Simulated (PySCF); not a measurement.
A side-by-side comparison of computed properties.

First species: AsH2(SiH3).
InChI=1S/AsH5Si/c1-2/h1H2,2H3

Second species: MnO3(OH) (singlet state).
Structure used (PBE0-D3(BJ)/def2-SVP), in Å, numbered top down from 1:
```
atom  x, y, z in Å
Mn1    0.1999    0.3550    0.2136
O2     0.0715    0.1683    1.7369
O3     1.6899    0.4155   -0.1742
O4    -0.4910    1.6693   -0.1979
O5    -0.5274   -0.9341   -0.5660
H6    -0.9429   -1.6741   -1.0124
```

Levels: CAM-B3LYP/def2-SVPD for HOMO energy, LUMO energy, HOMO–LUMO gap and static isotropic polarisability; TDDFT CAM-B3LYP/def2-SVPD for lowest singlet excitation; TDA CAM-B3LYP/def2-SVPD for lowest triplet excitation (Tamm–Dancoff). Geometries: PBE0-D3(BJ)/def2-SVP. Each species is one conformer at its optimised geometry, gas phase, non-relativistic unless stated; the electronic structure was computed with PySCF and density fitting.

Q: Which of the two has the higher HOMO–LUMO gap, and by how much?

A: The first: 9.52 eV against 7.12 eV, a difference of 2.40 eV.

Q: Which of the two has the higher T1 energy, and by how much?

A: The first: 5.51 eV against 1.86 eV, a difference of 3.65 eV.

Q: Which has the higher S1 energy?

A: The first: 6.42 eV against 2.34 eV, a difference of 4.08 eV.

Q: Which has the higher LUMO energy?

A: The first: 0.75 eV against -4.02 eV, a difference of 4.77 eV.

Q: Which of the two has the higher HOMO energy, and by how much?

A: The first: -8.77 eV against -11.14 eV, a difference of 2.37 eV.

Q: Which of the two has the higher static isotropic polarisability, and by how much?

A: The first: 64.4 au against 47.3 au, a difference of 17.1 au.

On the first: The vertical singlet–triplet gap S1 − T1 is 0.91 eV (TDDFT singlet less Tamm–Dancoff triplet; S1: HOMO→LUMO, weight 0.50, beside HOMO→LUMO+1, weight 0.46; T1: HOMO→LUMO, weight 0.64). The 10 singlets span 6.42 to 8.56 eV, and their oscillator strengths add up to 0.83. Relativistic effects, spin–orbit coupling among them, are left out although an element past zinc is present.

On the second: S1 lies 4.78 eV below the HOMO–LUMO gap. The vertical singlet–triplet gap S1 − T1 is 0.48 eV (TDDFT singlet less Tamm–Dancoff triplet).

Cost: of two timed runs behind this (TDDFT CAM-B3LYP/def2-SVPD; inputs of 6 to 7 atoms), the shorter took 3.9 s of wall time and the longer 26 s, on one thread (processor not recorded).
